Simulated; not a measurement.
Isoelectronic series with 56 electrons, all held in the configuration [Xe] 6s2, which need not be the ground one along the series. All-electron calculation, scalar-relativistic Kohn-Sham, BLYP, spin-polarised, spherical densities, finite nucleus; Fermi nuclear charge, rms radius of each element as measured or else 0.836 A^(1/3) + 0.57 fm. Program: a radial shooting solver on a logarithmic mesh with Libxc functionals. Total energies (hartree) and mean radii <r> (bohr):

| ion | E (hartree) | 6s | 5p | 5s |
|---|---|---|---|---|
| Ba | -8135.9476 | 4.770 | 1.924 | 1.638 |
| Pm5+ | -10012.5146 | 2.592 | 1.409 | 1.276 |
| Dy10+ | -12115.8677 | 1.936 | 1.137 | 1.053 |
| Lu15+ | -14454.0059 | 1.572 | 0.9606 | 0.8990 |
| Os20+ | -17036.9236 | 1.330 | 0.8342 | 0.7846 |
| Tl25+ | -19876.5895 | 1.155 | 0.7381 | 0.6954 |
| Rn30+ | -22987.1332 | 1.020 | 0.6621 | 0.6234 |
| Pa35+ | -26386.8538 | 0.9127 | 0.6002 | 0.5637 |
| Cm40+ | -30096.2462 | 0.8243 | 0.5487 | 0.5131 |
| Md45+ | -34142.1784 | 0.7498 | 0.5049 | 0.4695 |
| Sg50+ | -38557.3884 | 0.6859 | 0.4673 | 0.4312 |
| Rg55+ | -43383.1181 | 0.6301 | 0.4346 | 0.3972 |
| Lv60+ | -48673.1570 | 0.5806 | 0.4057 | 0.3665 |

Cost: 13 timed runs behind this took 0.19 to 0.3 s of wall time each (median 0.25 s), on one thread (processor not recorded).
